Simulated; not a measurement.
A set of 12 reactions (carbene extrusion), with CCSD(T)/CBS values in kJ/mol:

```json
{"reaction": "`FC[SiH]([SiH3])[SiH3]` → `[CH2]` (triplet) + `F[SiH]([SiH3])[SiH3]`", "ΔE": "246.6"}
{"reaction": "`C[Si](F)(F)CO` → `[CH2]` (triplet) + `OC[SiH](F)F`", "ΔE": "495.8"}
{"reaction": "`C/C=C(\\F)[SeH]` → `[CH2]` (triplet) + `C=C(F)[SeH]`", "ΔE": "446.9"}
{"reaction": "`C[O][Al]([CH3])[F]` → `[CH2]` (triplet) + `[CH3][Al]([OH])[F]`", "ΔE": "373.1"}
{"reaction": "`C[O][V](=[O])([OH])[OH]` → `[CH2]` (triplet) + `[O]=[V]([OH])([OH])[OH]`", "ΔE": "386.2"}
{"reaction": "`CBSCN` → `BSCN` + `[CH2]` (triplet)", "ΔE": "493.6"}
{"reaction": "`CC#CCF` → `C#CC` + `[CH]F`", "ΔE": "372.9"}
{"reaction": "`FCOCC(F)F` → `FCOC(F)F` + `[CH2]` (triplet)", "ΔE": "402.5"}
{"reaction": "`FC[SiH]([SiH3])[SiH3]` → `[CH]F` + `[SiH3][SiH2][SiH3]`", "ΔE": "374.8"}
{"reaction": "`C[Si](N)(O)Cl` → `[CH2]` (triplet) + `N[SiH](O)Cl`", "ΔE": "488.6"}
{"reaction": "`CC(=O)O` → `[CH2]` (triplet) + `O=CO`", "ΔE": "465.6"}
{"reaction": "`FCOCC(F)F` → `FCOCF` + `[CH]F`", "ΔE": "384.1"}
```

Program: an electronic-structure code. Geometries: PBE0-D4/def2-TZVP. ΔE: electronic, gas phase. CCSD(T)/CBS is the MP2 limit (def2-TZVPP, def2-QZVPP) plus CCSD(T) − MP2 in def2-TZVPP, frozen cores. This one scheme is used for every species. DFT in def2-TZVPP. B3LYP here is the variant with VWN-RPA as its local correlation; programs differ in this. Triplets are unrestricted, without spin–orbit coupling. For Se, V outer-core shells are correlated without core-valence functions, which leaves a few kJ/mol of doubt a bond. Scalar relativity is left out up to krypton. One conformer a species, not always the lowest.

Problem. Give the mean, mean absolute and largest difference (level minus CCSD(T)/CBS, kJ/mol) for: B3LYP-D4, ωB97M-V, B2PLYP, PBE, r2SCAN, B3LYP, HF/def2-TZVPP, MP2/def2-TZVPP, CCSD/def2-TZVPP, HF/def2-QZVPP, MP2/def2-QZVPP, SCS-MP2/def2-QZVPP, MP2/CBS(def2), CCSD/CBS(def2). (Estimate.)

Solution. The calculation gave: 
```tsv
level	mean	mean absolute	largest
B3LYP-D4	-2.8	4.4	-7.8
ωB97M-V	3.1	3.3	9.5
B2PLYP	-6.2	6.9	-11.1
PBE	5.9	6.2	19.5
r2SCAN	-10.3	21.1	-28.5
B3LYP	-12.7	12.7	-19.2
HF/def2-TZVPP	-121.1	121.1	-152.7
MP2/def2-TZVPP	5.9	7.2	24.5
CCSD/def2-TZVPP	-18.8	18.8	-24.0
HF/def2-QZVPP	-121.5	121.5	-154.7
MP2/def2-QZVPP	11.2	11.2	27.0
SCS-MP2/def2-QZVPP	8.2	8.2	14.1
MP2/CBS(def2)	15.4	15.4	29.3
CCSD/CBS(def2)	-9.3	9.3	-13.4
```

The largest T1 diagnostic in the set is 0.032, for `[O]=[V]([OH])([OH])[OH]` (customary mark 0.02).

CCSD(T)/CBS is a level of theory with its own doubt, and the functionals carry their triple-zeta basis error, so these figures describe this set and don't rank the functionals.

Wall times of runs on species here (3 to 14 atoms): PBE0-D4/def2-TZVPP single point (24 runs), 0.5 to 6.5 s each on 2 to 4 threads, plus one NVIDIA H100 GPU for 3 of the runs; wB97M-V/def2-TZVPP single point (24 runs), 1.6 to 23 s each on 2 to 4 threads, plus one NVIDIA H100 GPU for 3 of the runs; PBE0-D4/def2-TZVP relaxation (24 runs), 2.4 s to 2.5 min each on 2 to 4 threads, plus one NVIDIA H100 GPU for 3 of the runs; CCSD(T)/def2-QZVPP single point (4 runs), 5.5 s to 8 min each on 2 to 3 threads, plus one NVIDIA H100 GPU for one of the runs. They ran on various AMD EPYC, Arm Neoverse and Intel Xeon processors (where recorded). Some hosts and some GPUs were shared, so the times are rough. The program was a development build.
